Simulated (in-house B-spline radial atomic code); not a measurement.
Ionisation energies along the 40-electron series, configuration [Kr] 4d4, as differences of self-consistent energies. Dirac energy differences include first-order Breit, QED and recoil terms. NIST's values go from ground level to ground level; the uncertainty of those that are theory runs from under 0.1 % in few-electron ions to several per cent in heavy many-electron ones. Computed with a B-spline radial code for spherical atoms: Dirac-Hartree-Fock, average of the configuration, finite nuclei.

For ions that NIST doesn't list, the configuration is carried over from the isoelectronic series.

```csv
ion,configuration after,ionisation energy (eV),IE/(q+1)² (eV),Breit and QED recoil part (eV),tabulated value (eV),tabulated kind,computed minus tabulated (eV)
Db65+,[Kr] 4d3,4550.7,1.0447,-3.8773,4620,tabulated theory,-69
Sg66+,[Kr] 4d3,4679.8,1.0425,-4.0455,4750,tabulated theory,-70
Bh67+,[Kr] 4d3,4810.8,1.0404,-4.2184,4890,tabulated theory,-79
Hs68+,[Kr] 4d3,?,?,?,?,tabulated theory,?
Mt69+,[Kr] 4d3,?,?,?,?,tabulated theory,?
Ds70+,[Kr] 4d3,5214.7,1.0345,-4.7672,5300,tabulated theory,-85
Rg71+,[Kr] 4d3,5353.0,1.0326,-4.96,-,-,-
Cn72+,[Kr] 4d3,5493.2,1.0308,-5.1579,-,-,-
Fl74+,[Kr] 4d3,5779.1,1.0274,-5.5685,-,-,-
Mc75+,[Kr] 4d3,5924.9,1.0258,-5.7812,-,-,-
Lv76+,[Kr] 4d3,?,?,?,-,-,-
Ts77+,[Kr] 4d3,6222.0,1.0227,-6.2218,-,-,-
Og78+,[Kr] 4d3,6373.3,1.0212,-6.4497,-,-,-
```

(1) Fill in the row of Hs68+.

(2) Fill in the row of Mt69+.

(3) Fill in the row of Lv76+.

Where a p, d or f electron is removed, the computed value is a mean over both j, so it misses the tabulated one by a part of the spin-orbit splitting; averaging over terms and missing correlation add to the gap, relatively most at low charge.

Results:

(1) ionisation energy (eV): 4943.6; IE/(q+1)² (eV): 1.0383; Breit and QED recoil part (eV): -4.3963; tabulated value (eV): 5020; computed minus tabulated (eV): -76.

(2) ionisation energy (eV): 5078.2; IE/(q+1)² (eV): 1.0364; Breit and QED recoil part (eV): -4.5793; tabulated value (eV): 5160; computed minus tabulated (eV): -82.

(3) ionisation energy (eV): 6072.5; IE/(q+1)² (eV): 1.0242; Breit and QED recoil part (eV): -5.999.

Cost: 26 timed runs behind this needed 0.4 to 1.2 s of wall time each (median 0.69 s), on one thread (processor not recorded).
